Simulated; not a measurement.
Reactions of CH$_{6}$ClFO$_{2}$Si$_{2}$ (`O[SiH](F)C[SiH](O)Cl`).

Computed with an electronic-structure code on PBE0-D4/def2-TZVP structures; ΔE is electronic, products minus reactants. CBS: MP2 limit from def2 TZ/QZ plus the TZ coupled-cluster correction, frozen cores. This one scheme is used for every species, atoms too. Functionals use def2-TZVPP. Open shells (•) are unrestricted, without spin–orbit coupling. Spin–orbit coupling would lower the free atoms: a little for C, Cl, F, O, Si. Elements past krypton have def2 core potentials. For Ge, I outer-core shells are correlated without core-valence functions, so the limit isn't a true one: a few kJ/mol of doubt a bond, and 10 to 20 or more in all where bonds break to atoms. Scalar relativity is left out up to krypton. One conformer a species, not always the lowest.

```
                                                                                        reaction  CCSD/CBS(def2) (eV)  MP2/CBS(def2) (eV)  r2SCAN-D4 (eV)
          `O[Si@H](Cl)C[Si@@H](O)F` + `N[SiH](O)Cl` → `O[Si@@H](Cl)N[Si@@H](O)Cl` + `C[SiH](O)F`                -0.60               -0.59           -0.58
                                   `O[Si@H](Cl)C[Si@@H](O)F` + HI → `O[SiH](F)I` + `C[SiH](O)Cl`                -0.70               -0.77           -0.69
                                   `O[Si@H](Cl)C[Si@@H](O)F` + H–F → `O[SiH](Cl)CF` + `O[SiH2]F`                 1.52                1.69            1.48
                      `O[Si@H](Cl)C[Si@@H](O)F` + `N[SiH3]` → `N[SiH2][SiH](O)F` + `C[SiH](O)Cl`                 0.43                0.49            0.38
                                `O[Si@H](Cl)C[Si@@H](O)F` + `BO` → `BO[SiH](O)F` + `C[SiH](O)Cl`                -0.93               -0.89           -0.86
                                 `O[Si@H](Cl)C[Si@@H](O)F` → C• + Cl• + F• + 6 H• + 2 O• + 2 Si•                51.77               53.91           52.41
`O[Si@H](Cl)C[Si@@H](O)F` + `CN([SiH2]O)[SiH2]O` → `CN([SiH2]O)[SiH](O)F` + `O[SiH2]C[SiH](O)Cl`                -0.13               -0.13           -0.13
                `O[Si@H](Cl)C[Si@@H](O)F` + `O=CC[SiH3]` → `O[SiH](F)C[SiH3]` + `O=CC[SiH](O)Cl`                 0.08                0.07            0.07
         `O[Si@H](Cl)C[Si@@H](O)F` + `[SH][GeH2][Cl]` → `O[SiH](Cl)[S][GeH2][Cl]` + `C[SiH](O)F`                -0.50               -0.58           -0.51
                                            `O[Si@H](Cl)C[Si@@H](O)F` → `C[SiH](O)Cl` + `O[Si]F`                 1.65                1.81            1.80
```

Problem. Give the CCSD(T)/CBS values in the same order. (Estimate.)

Solution. Computed: -0.59, -0.69, 1.56, 0.43, -0.89, 52.54, -0.13, 0.09, -0.52, 1.67 eV.

Largest T1 diagnostic: 0.015, for `O[Si]F`.

Wall-clock times of runs on species here (2 to 15 atoms): PBE0-D4/def2-TZVPP single point (23 runs), 0.15 to 8 s each on 2 to 4 threads, plus one NVIDIA H100 GPU for 6 of the runs; r2SCAN-D4/def2-TZVPP single point (23 runs), 0.5 to 9 s each on 2 to 4 threads, plus one NVIDIA H100 GPU for 6 of the runs; CCSD(T)/def2-TZVPP single point (23 runs), 0.25 s to 5.8 min each on 2 to 4 threads, plus one NVIDIA H100 GPU for 6 of the runs; PBE0-D4/def2-TZVP relaxation (23 runs), 0.76 s to 3.8 min each on 2 to 4 threads, plus one NVIDIA H100 GPU for 6 of the runs; PBE0-D4/def2-TZVP vibrational analysis (13 runs), 1.2 s to 2.8 min each on 2 to 4 threads. They ran on various AMD EPYC and Arm Neoverse processors (where recorded). Some hosts and some GPUs were shared, so the times are rough. The program was a development build.
